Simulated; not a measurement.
`C[Si](C)(N)F` and `C[Si](C)(N)N` differ in one atom or group.

PBE0-D4/def2-TZVP geometries, multiplicity 1. Each molecule was computed in one conformer, which needn't be the lowest.

```json
{"property": "HOMO–LUMO gap (PBE0/def2-TZVPP) / eV", "`C[Si](C)(N)F`": "8.54"}
{"property": "LUMO energy (PBE0/def2-TZVPP) / eV", "`C[Si](C)(N)F`": "0.82"}
{"property": "LUMO energy (PBE/def2-TZVPP) / eV", "`C[Si](C)(N)F`": "0.03"}
{"property": "size of the dipole moment (B3LYP/def2-TZVPP) / D", "`C[Si](C)(N)F`": "1.57"}
{"property": "HOMO–LUMO gap (PBE/def2-TZVPP) / eV", "`C[Si](C)(N)F`": "6.24"}
{"property": "HOMO–LUMO gap (ωB97M-V/def2-TZVPP) / eV", "`C[Si](C)(N)F`": "12.35"}
```

Question: Give the same properties after the change, and the shifts. (Estimate.)

Answer: the program gave:
```
                                        property  `C[Si](C)(N)N`  shift
            HOMO–LUMO gap (PBE0/def2-TZVPP) / eV            7.74  -0.80
              LUMO energy (PBE0/def2-TZVPP) / eV            0.86   0.04
               LUMO energy (PBE/def2-TZVPP) / eV            0.07   0.04
size of the dipole moment (B3LYP/def2-TZVPP) / D            0.03  -1.54
             HOMO–LUMO gap (PBE/def2-TZVPP) / eV            5.56  -0.68
         HOMO–LUMO gap (ωB97M-V/def2-TZVPP) / eV           11.43  -0.92
```

The zero-point energy changes by 60.7 kJ/mol with +6 modes.

B3LYP here is the variant with VWN-RPA as its local correlation; programs differ in this.

Positive LUMOs are unbound, so they and the gaps depend on the basis.

Wall-clock times of runs on species here (13 to 15 atoms): PBE0-D4/def2-TZVPP single point (2 runs), 2.1 to 2.6 s each; B97M-V/def2-TZVPP single point (2 runs), 4.4 to 6.5 s each; wB97M-V/def2-TZVPP single point (2 runs), 7 to 9.5 s each; PBE0-D4/def2-TZVP relaxation (2 runs), 29 to 46 s each; PBE0-D4/def2-TZVP vibrational analysis (2 runs), 2.2 to 2.5 min each. They ran on 4 threads of Intel Xeon 6975P-C or Intel Xeon at 2.8 GHz. The hosts were shared with other jobs. The program was a development build.
